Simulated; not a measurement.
The same ligand exchange along the group Mg, Zn, Cd.

Computed with an electronic-structure code on PBE0-D4/def2-TZVP structures; ΔE is electronic, products minus reactants. CCSD(T)/CBS adds triple-zeta CCSD(T) − MP2 to the extrapolated MP2 energy (def2 sets, frozen cores). This one scheme is used for every species. Elements past krypton have def2 core potentials. For Cd, Mg outer-core shells are correlated without core-valence functions, which leaves a few kJ/mol of doubt a bond. Scalar relativity is left out up to krypton. Each species was taken in one conformer, which may not be the lowest.

Problem. Order these by ΔE at CCSD(T)/CBS, lowest first. (Estimate.)
A. `C[O][Mg][Cl]` + CH₃SH → `C[S][Mg][Cl]` + CH₃OH
B. `C[O][Zn][Cl]` + CH₃SH → `C[S][Zn][Cl]` + CH₃OH
C. `C[O][Cd][Cl]` + CH₃SH → `C[S][Cd][Cl]` + CH₃OH

Solution. C (-87.4 kJ/mol), B (-58.3 kJ/mol), A (+5.8 kJ/mol).

Largest T1 diagnostic: 0.016, for `C[O][Cd][Cl]`.

Wall-clock times of runs on species here: PBE0-D4/def2-TZVP vibrational analysis (8 runs), 7.5 s to 3.4 min each. They ran on 2 to 4 threads of AMD EPYC 7R43 or Intel Xeon 6975P-C (where recorded). Some shared hosts; development build.
